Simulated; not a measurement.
Task: The bohrium ion Bh4+, configuration [Rn] 5f14 6d2.5 7d0.5 (fractional occupations, a model configuration). Calculated with a radial shooting solver on a logarithmic mesh with Libxc functionals: Dirac Kohn-Sham, Wu-Cohen GGA, spin-unpolarised, spherical densities, finite nucleus; open shells are shared between the two j in proportion to 2j + 1; Fermi nuclear charge, rms radius 5.97 fm (estimated from 0.836 A^(1/3) + 0.57 fm). Some entries of the table are withheld. Estimate them.

orbital  occ.  eigenvalue (eV)  <r> (bohr)
1s1/2       2        -169279.7     0.01070
2s1/2       2        -33675.67     0.04395
2p1/2       2        -32739.56     0.03454
2p3/2       4        -24348.77     0.04705
3s1/2       2        -8931.018      0.1157
3p1/2       2        -8479.968      0.1074
3p3/2       4        -6472.796      0.1297
3d3/2       4        -5763.820      0.1108
3d5/2       6        -5401.481      0.1171
4s1/2       2        -2509.482      0.2487
4p1/2       2        -2292.561      0.2446
4p3/2       4        -1731.489      0.2860
4d3/2       4        -1391.689      0.2781
4d5/2       6        -1296.819      0.2894
4f5/2       6              (1)      0.2696
4f7/2       8              (2)      0.2749
5s1/2       2        -648.7444      0.4973
5p1/2       2              (3)      0.5078
5p3/2       4              (4)      0.5919
5d3/2       4        -262.7833         (5)
5d5/2       6        -240.4185         (6)
6s1/2       2        -141.5563       1.051
6p1/2       2        -110.2565       1.137
5f5/2       6         -82.9033      0.8171
6p3/2       4         -81.7052       1.366
5f7/2       8         -78.7891      0.8382
6d3/2       1         -46.1190       1.743
6d5/2     1.5         -43.6247       1.826
7d3/2     0.2         -19.9897       4.019
7d5/2     0.3         -19.4540       4.132

Result: 
(1) 4f5/2 eigenvalue (eV): -849.5836
(2) 4f7/2 eigenvalue (eV): -822.2373
(3) 5p1/2 eigenvalue (eV): -554.6286
(4) 5p3/2 eigenvalue (eV): -400.2311
(5) 5d3/2 <r> (bohr): 0.6344
(6) 5d5/2 <r> (bohr): 0.6612

The calculation behind this took 0.2 s (wall time) on one thread (processor not recorded).
